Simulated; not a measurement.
Consider the formal exchange of groups at a B–F bond: `FB(F)[SiH3]` + CH₄ → `CB(F)[SiH3]` + H–F.

Computed with an electronic-structure code on PBE0-D4/def2-TZVP structures; ΔE is electronic, products minus reactants. CCSD(T)/CBS adds triple-zeta CCSD(T) − MP2 to the extrapolated MP2 energy (def2 sets, frozen cores). This one scheme is used for every species. DFT in def2-TZVPP. B3LYP here is the variant with VWN-RPA as its local correlation; programs differ in this.

| level | ΔE (kJ/mol) | difference from CCSD(T)/CBS |
| --- | --- | --- |
| r2SCAN-D4 | 161.7 | 8.7 |
| B3LYP | 166.5 | 13.5 |
| BHLYP | 169.1 | 16.1 |
| MP2/def2-SVP | 176.5 | 23.5 |
| CCSD/def2-SVP | 176.0 | 23.0 |
| HF/def2-TZVPP | 176.4 | 23.4 |
| MP2/def2-TZVPP | 156.9 | 3.9 |
| SCS-MP2/def2-TZVPP | 161.2 | 8.2 |
| HF/def2-QZVPP | 176.7 | 23.7 |
| MP2/CBS(def2) | 151.9 | -1.1 |
| CCSD(T)/CBS | 153.0 | 0 |

Largest T1 diagnostic among the species: 0.014.

At CCSD(T), def2-SVP lies +23.2 kJ/mol from the extrapolated value and def2-TZVPP +5.0 kJ/mol. The D4 term adds −5.2 kJ/mol with B3LYP and −2.9 kJ/mol with PBE0; it sums over pairs of atoms, weighted by their polarisabilities, and B3LYP, whose exchange is more repulsive, gets the larger term.

CCSD(T)/CBS has its own doubt, a few kJ/mol and more with outer-core shells, so smaller differences from it don't rank the levels.

Wall times of runs on species here (2 to 10 atoms): CCSD(T)/def2-SVP single point (4 runs), 0.15 to 9.5 s each; r2SCAN-D4/def2-TZVPP single point (4 runs), 0.5 to 6.5 s each; CCSD(T)/def2-TZVPP single point (4 runs), 0.25 s to 2.4 min each; MP2/def2-QZVPP single point (2 runs), 11 to 56 s each. They ran on 2 to 4 threads of Arm Neoverse N1 (where recorded). Some hosts were shared, so the times are rough. The program was a development build.
